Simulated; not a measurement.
U70+, 22 electrons, occupied as [Ar] 3d4.

Calculated with a radial shooting solver on a logarithmic mesh with Libxc functionals: Dirac Kohn-Sham, BLYP, spin-unpolarised, spherical densities, finite nucleus; open shells fill j = l - 1/2 first; Fermi nuclear charge, rms radius 5.8571 fm.

Energy parts (eV):
part                       energy
total                  -617491.31
kinetic                 782394.02
electron-nucleus      -1463538.00
Hartree                  71140.60
exchange-correlation     -7487.92

Orbitals (lengths in bohr, moments of r in powers of bohr; r(max) is where P^2 peaks):
orbital,occ.,eigenvalue (eV),<r^2>,<r^4>,r(max),<1/r>
1s1/2,2,-121121.8,0.0002620,1.961e-07,0.008130,122.4
2s1/2,2,-26931.52,0.003817,0.00002592,0.04846,31.14
2p1/2,2,-26226.64,0.002624,0.00001475,0.03455,31.09
2p3/2,4,-22357.48,0.003756,0.00002753,0.04340,22.92
3s1/2,2,-10251.23,0.02289,0.0007819,0.1336,11.90
3p1/2,2,-9963.203,0.02032,0.0006459,0.1232,11.81
3p3/2,4,-8972.622,0.02529,0.0009776,0.1394,9.611
3d3/2,4,-8564.820,0.01847,0.0005756,0.1061,9.471
3d5/2,0,-8353.956,0.01975,0.0006480,0.1103,9.028
4s1/2,0,-5299.804,0.08402,0.009806,0.2730,5.961
4p1/2,0,-5173.073,0.08035,0.009137,0.2655,5.910
4p3/2,0,-4804.922,0.09441,0.01249,0.2898,5.069

The highest occupied level is 3d3/2 at -8564.8 eV. For comparison, the ionisation energy in NIST's Atomic Spectra Database is 8650 eV (theoretical). In exact Kohn-Sham theory the highest level is minus the ionisation energy; the functional's error, spin-orbit coupling or QED terms that a run lacks, the filling of open shells and the uncertainty of a tabulated value can all part the two. The electron density at the nucleus is 6.091e+06 e/bohr^3.

Beside tabulated values, note that spin-unpolarised runs miss the spin-polarisation part of the exchange energy of open shells.

Time and hardware: the calculation behind this took 0.06 s on one thread (processor not recorded).
